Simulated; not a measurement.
Q: Coulomb parameter of the 4d shell of the technetium ion Tc2+ in the model configuration [Kr] 4d3.5 5p1.5, as a second difference U = [E(n + 1) + E(n - 1) - 2 E(n)] / (1)^2 with all orbitals relaxed. "Bare": the charge of the atom changes with n. "Screened": the 5p shell takes up the change at fixed total charge, which measures U(4d,4d) + U(5p,5p) - 2 U(4d,5p). Calculated with a radial shooting solver on a logarithmic mesh with Libxc functionals: scalar-relativistic Kohn-Sham, PBE, spin-unpolarised, spherical densities, finite nucleus; Fermi nuclear charge, rms radius 4.4112 fm. Estimate both.

A: U(bare) = 12.422 eV, U(screened by 5p) = 2.612 eV, against the Slater integral F0(4d,4d) = 16.264 eV with frozen orbitals.

Run times: 5 timed runs behind this needed 0.11 s of wall time each, on one thread (processor not recorded).
